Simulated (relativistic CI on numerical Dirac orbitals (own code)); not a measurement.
## Electric-dipole transitions in Bk43+

Computed by Dirac-Coulomb-Breit CI, orbitals from a KLI potential per configuration, QED by a radiative potential, unscaled Slater integrals (own radial code, finite nucleus).

Configurations in the expansion (outside the closed core [Ar] 3d10 4p6): 4s2 4d10 4f8, 4s2 4d9 4f9, 4s2 4d10 4f7 5s, 4s2 4d8 4f10, 4s2 4d10 4f6 5s2, 4s 4d10 4f9, 4s2 4d10 4f7 6s, 4d10 4f10, 4s2 4d10 4f7 7s, 4s 4d10 4f7 5s2. Levels of other configurations are missing.

| λ vac (nm) | Lower | Upper | A (s⁻¹) | gf | Branching (%) |
| --- | --- | --- | --- | --- | --- |
| 3.2240 | 4s2 4d10 4f8 5G_6 [1] | 4s2 4d9 4f9 5H°_7 [381] | 1.13e+12 | 2.64e+00 | 97.3 |
| 3.2253 | 4s2 4d10 4f8 5G_6 [1] | 4s2 4d10 4f7 5s 7I°_7 [375] | 5.51e+10 | 1.29e-01 | 98.3 |
| 3.2269 | 4s2 4d10 4f8 3F_4 [2] | 4s2 4d9 4f9 3F°_4 [392] | 1.13e+10 | 1.58e-02 | 11.3 |
| 3.2444 | 4s2 4d10 4f8 3F_4 [2] | 4s2 4d9 4f9 3F°_4 [373] | 1.26e+10 | 1.79e-02 | 50.5 |
| 3.2463 | 4s2 4d10 4f8 5G_6 [1] | 4s2 4d9 4f9 7G°_7 [361] | 1.34e+10 | 3.19e-02 | 12.8 |
| 3.2603 | 4s2 4d10 4f8 3F_4 [2] | 4s2 4d9 4f9 3F°_4 [362] | 1.77e+10 | 2.54e-02 | 52.2 |
| 3.2809 | 4s2 4d10 4f8 5G_6 [1] | 4s2 4d9 4f9 3H°_6 [341] | 7.92e+09 | 1.66e-02 | 31.8 |
| 3.2967 | 4s2 4d10 4f8 3P_2 [3] | 4s2 4d9 4f9 3F°_2 [365] | 3.39e+10 | 2.76e-02 | 74.2 |
| 3.3150 | 4s2 4d10 4f8 3F_4 [2] | 4s2 4d9 4f9 3G°_5 [333] | 1.21e+11 | 2.20e-01 | 92.4 |
| 3.3202 | 4s2 4d10 4f8 7F_5 [5] | 4s2 4d9 4f9 7F°_6 [393] | 1.42e+11 | 3.06e-01 | 66.2 |
| 3.3213 | 4s2 4d10 4f8 5G_6 [1] | 4s2 4d9 4f9 5H°_7 [326] | 4.38e+11 | 1.09e+00 | 97.9 |
| 3.3284 | 4s2 4d10 4f8 7F_5 [5] | 4s2 4d9 4f9 5H°_6 [384] | 2.40e+11 | 5.19e-01 | 87.9 |
| 3.3322 | 4s2 4d10 4f8 7F_6 [6] | 4s2 4d9 4f9 5I°_7 [395] | 1.43e+11 | 3.56e-01 | 76.3 |
| 3.3366 | 4s2 4d10 4f8 7F_3 [7] | 4s2 4d9 4f9 3F°_4 [392] | 2.48e+10 | 3.73e-02 | 24.9 |
| 3.3469 | 4s2 4d10 4f8 7F_6 [6] | 4s2 4d9 4f9 5H°_7 [381] | 2.35e+10 | 5.92e-02 | 2.0 |
| 3.3511 | 4s2 4d10 4f8 7F_5 [5] | 4s2 4d9 4f9 5H°_6 [364] | 9.68e+09 | 2.12e-02 | 21.2 |
| 3.3539 | 4s2 4d10 4f8 5G_6 [1] | 4s2 4d9 4f9 5G°_6 [312] | 1.06e+10 | 2.32e-02 | 51.4 |
| 3.3559 | 4s2 4d10 4f8 3P_2 [3] | 4s2 4d9 4f9 3P°_2 [335] | 6.45e+10 | 5.45e-02 | 82.3 |
| 3.3647 | 4s2 4d10 4f8 5D_1 [8] | 4s2 4d9 4f9 5F°_2 [389] | 8.09e+10 | 6.87e-02 | 66.2 |
| 3.3709 | 4s2 4d10 4f8 7F_6 [6] | 4s2 4d9 4f9 7G°_7 [361] | 7.04e+10 | 1.80e-01 | 67.2 |
| 3.3776 | 4s2 4d10 4f8 5G_6 [1] | 4s2 4d9 4f9 5H°_7 [306] | 2.28e+10 | 5.84e-02 | 74.0 |
| 3.3816 | 4s2 4d10 4f8 7F_6 [6] | 4s2 4d9 4f9 7H°_7 [354] | 1.04e+10 | 2.68e-02 | 35.2 |
| 3.3847 | 4s2 4d10 4f8 3M_10 [10] | 4s2 4d9 4f9 5M°_11 [386] | 1.40e+11 | 5.54e-01 | 91.2 |
| 3.3896 | 4s2 4d10 4f8 7F_3 [7] | 4s2 4d9 4f9 5F°_4 [350] | 2.82e+10 | 4.38e-02 | 46.0 |
| 3.3947 | 4s2 4d10 4f8 3I_7 [11] | 4s2 4d9 4f9 5I°_8 [380] | 1.14e+10 | 3.36e-02 | 24.9 |
| 3.3997 | 4s2 4d10 4f8 3G_5 [13] | 4s2 4d9 4f9 7F°_6 [393] | 2.25e+10 | 5.06e-02 | 10.4 |
| 3.4035 | 4s2 4d10 4f8 3P_2 [3] | 4s2 4d9 4f9 3D°_3 [318] | 1.01e+11 | 1.23e-01 | 77.8 |
| 3.4076 | 4s2 4d10 4f8 5D_4 [9] | 4s2 4d9 4f9 5F°_5 [358] | 3.99e+10 | 7.64e-02 | 61.8 |
| 3.4107 | 4s2 4d10 4f8 3L_9 [14] | 4s2 4d9 4f9 5K°_9 [391] | 1.50e+10 | 4.98e-02 | 46.6 |
| 3.4242 | 4s2 4d10 4f8 3L_9 [14] | 4s2 4d9 4f9 5L°_10 [378] | 1.49e+10 | 5.50e-02 | 58.9 |

Terms are leading LS components. Brackets give the number of a level in order of energy, since labels repeat. The list gives strong lines, with weight on those to low levels, without lines whose two gauges differ by over a factor of 2.5, among the lowest 400 of 9810 levels, so that lines to higher ones, which can be the strongest, are missing. Levels whose partners in the same complex of configurations lie outside the list can be far off, and so can their lines. Rates are taken at the computed energies, electric ones in the length gauge.

At this charge energies of transitions that change n are usually good to better than 1 %, and those within a shell (Δn = 0) to a few per cent.

LS names give the leading component of a level, which can be under half, so a name can repeat, a term be missing and a line seem to break the LS rules.

Cost: the run behind this took 20 s (wall time) on one thread (processor not recorded).
